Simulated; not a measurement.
`C[CH2][Al]([OH])[Cl]` + `CC#CCC` → `CC#CCCCC` + `[OH][AlH][Cl]`  (formal exchange of groups at a C–Al bond)

Gas-phase electronic energies from the program, PBE0-D4/def2-TZVP geometries. CCSD(T)/CBS is the MP2 limit (def2-TZVPP, def2-QZVPP) plus CCSD(T) − MP2 in def2-TZVPP, frozen cores. This one scheme is used for every species. DFT in def2-TZVPP. B3LYP here is the variant with VWN-RPA as its local correlation; programs differ in this. HSE06 is defined as in plane-wave codes. One conformer a species, not always the lowest.

```csv
level,ΔE (kJ/mol),difference from CCSD(T)/CBS
LDA (SPW92),27.4,-1.9
revPBE-D4,30.9,1.6
BLYP-D4,35.0,5.7
r2SCAN-D4,34.5,5.2
B97M-V,23.5,-5.8
PBE0-D4,32.7,3.4
B3LYP-D4,33.8,4.5
r2SCANh-D4,33.8,4.5
r2SCAN0-D4,32.7,3.4
HSE06-D4,33.1,3.8
BHLYP-D4,31.4,2.1
CAM-B3LYP-D4,30.5,1.2
ωB97X-V,28.1,-1.2
ωB97M-V,31.6,2.3
PBE-QIDH,30.1,0.8
PBE,36.7,7.4
revPBE,39.9,10.6
BLYP,39.0,9.7
r2SCAN,35.3,6.0
PBE0,34.1,4.8
B3LYP,36.1,6.8
r2SCANh,34.6,5.3
r2SCAN0,33.5,4.2
HSE06,34.3,5.0
BHLYP,31.7,2.4
CAM-B3LYP,31.7,2.4
LC-ωPBE,32.8,3.5
RPA@PBE/def2-TZVPP,24.5,-4.8
HF/def2-SVP,25.0,-4.3
MP2/def2-SVP,20.5,-8.8
CCSD/def2-SVP,20.4,-8.9
CCSD(T)/def2-SVP,19.3,-10.0
HF/def2-TZVPP,26.4,-2.9
MP2/def2-TZVPP,28.5,-0.8
SCS-MP2/def2-TZVPP,27.0,-2.3
CCSD(T)/def2-TZVPP,28.1,-1.2
HF/def2-QZVPP,26.2,-3.1
MP2/def2-QZVPP,29.1,-0.2
SCS-MP2/def2-QZVPP,27.7,-1.6
HF/CBS(def2),26.1,-3.2
CCSD(T)/CBS,29.3,0
```

Largest T1 diagnostic among the species: 0.011.

At CCSD(T), def2-SVP lies −10.0 kJ/mol from the extrapolated value and def2-TZVPP −1.2 kJ/mol. From BLYP to BHLYP (50 % exact exchange), in def2-TZVPP and without D4, ΔE moves by −7.3 kJ/mol. Leaving LDA and LC-ωPBE aside and taking each functional with its dispersion term where it has one, the values spread over 11.5 kJ/mol, from B97M-V to BLYP-D4. LDA lies −9.3 kJ/mol from PBE without D4.

CCSD(T)/CBS has its own doubt, a few kJ/mol and more with outer-core shells, so smaller differences from it don't rank the levels.

Wall-clock times of runs on species here (5 to 19 atoms): HSE06-D4/def2-TZVPP single point, 0.9 s on 2 threads; LC-wPBE/def2-TZVPP single point (2 runs), 2.1 to 4.9 s each on 2 to 4 threads, plus one NVIDIA H100 GPU for one of the runs; B97M-V/def2-TZVPP single point (4 runs), 1.9 to 9 s each on 2 to 4 threads, plus one NVIDIA H100 GPU for one of the runs; CCSD(T)/def2-QZVPP single point, 3.2 min on 2 threads. They ran on various AMD EPYC, Arm Neoverse and Intel Xeon processors (where recorded). Some hosts and some GPUs were shared, so the times are rough. The program was a development build.
